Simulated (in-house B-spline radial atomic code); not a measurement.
**Response and correlation of Cn XLV (Cn44+)**

Closed shell [Xe] 4f14. Computed with an all-electron radial atomic-structure program (B-spline basis): Dirac-Hartree-Fock, relativistic RPA (time-dependent Dirac-Hartree-Fock) for the response and second-order many-body perturbation theory for correlation, no-pair Dirac-Coulomb Hamiltonian, finite nucleus.

The configuration is carried over from the isoelectronic series.

Command:
```bash
python run_mb.py task.json out
```
Settings (nuclear radius in fm, box in bohr, cutoff in hartree):
```
basis_form          2
Z                   112
core_configuration  [Xe] 4f14
rms_radius          6.07159
mass_number         285
speed_of_light      137.036
box_radius          2.141
lmax                7
intervals           55
virtual_cutoff      313600.0
```

Time taken, with all properties: 54 s on 1 thread of AMD EPYC 7571, on a shared host.

```json
{"multipole (bohr³, bohr⁵, bohr⁷)": "dipole", "uncoupled": "0.069605", "coupled RPA": "?"}
{"multipole (bohr³, bohr⁵, bohr⁷)": "quadrupole", "uncoupled": "0.0091247", "coupled RPA": "0.0093248"}
{"multipole (bohr³, bohr⁵, bohr⁷)": "octupole", "uncoupled": "0.0036933", "coupled RPA": "0.0041471"}
```

Problem. What is the coupled dipole polarisability?

Solution. 0.061506 atomic units, -12 % against the uncoupled value.

Problem. Which subshells carry the dipole polarisability?

Solution. 5p3/2 78.6 %, 5p1/2 13.0 %, 4f7/2 3.8 %.

Problem. What does the dipole shielding factor come to?

Solution. The dipole shielding factor is 0.609, against the exact N/Z = 68/112 = 0.607 of the non-relativistic theorem.

Dipole polarisability at imaginary frequency:

```json
{"u (Eh)": "0", "α(iu) (bohr³)": "0.06151"}
{"u (Eh)": "15.1", "α(iu) (bohr³)": "0.02504"}
{"u (Eh)": "45.3", "α(iu) (bohr³)": "0.008381"}
{"u (Eh)": "90.6", "α(iu) (bohr³)": "0.003534"}
{"u (Eh)": "151", "α(iu) (bohr³)": "0.00165"}
{"u (Eh)": "302", "α(iu) (bohr³)": "0.0005174"}
{"u (Eh)": "604", "α(iu) (bohr³)": "0.0001478"}
{"u (Eh)": "1510", "α(iu) (bohr³)": "2.566e-05"}
```

Problem. What dispersion coefficients follow for two such ions (the dispersion part alone)?

Solution. C6 = (3/π)∫α(iu)²du = 0.03661 hartree·bohr⁶ and C8 = 0.03539 hartree·bohr⁸.

Lowest J = 1 odd-parity excitations:

```json
{"energy (eV)": "166.95", "oscillator strength": "0.0586", "leading channel": "5p3/2 → d3/2", "weight": "0.976"}
{"energy (eV)": "229.09", "oscillator strength": "2.64", "leading channel": "5p3/2 → d5/2", "weight": "0.965"}
{"energy (eV)": "442.95", "oscillator strength": "2.62", "leading channel": "5p1/2 → d3/2", "weight": "0.996"}
{"energy (eV)": "522.57", "oscillator strength": "1.39", "leading channel": "5p3/2 → s1/2", "weight": "0.999"}
{"energy (eV)": "783.65", "oscillator strength": "0.058", "leading channel": "5p1/2 → s1/2", "weight": "0.591"}
{"energy (eV)": "788", "oscillator strength": "0.221", "leading channel": "5p3/2 → d3/2", "weight": "0.595"}
{"energy (eV)": "808.72", "oscillator strength": "0.305", "leading channel": "5p3/2 → d5/2", "weight": "0.988"}
{"energy (eV)": "906.22", "oscillator strength": "0.0633", "leading channel": "4f5/2 → d3/2", "weight": "0.824"}
```

Second-order correlation energy by the highest angular momentum of the excited pair (hartree): s -0.05974, p -0.356, d -0.9046, f -1.312, g -1.477, h -0.5101, i -0.2359, k -0.1171.

Problem. What is the second-order correlation energy at the partial-wave limit?

Solution. The listed waves sum to -4.9724 hartree; extrapolating the increments as (l + 1/2)⁻⁴ gives -5.2117 hartree, -2.09 eV per electron.
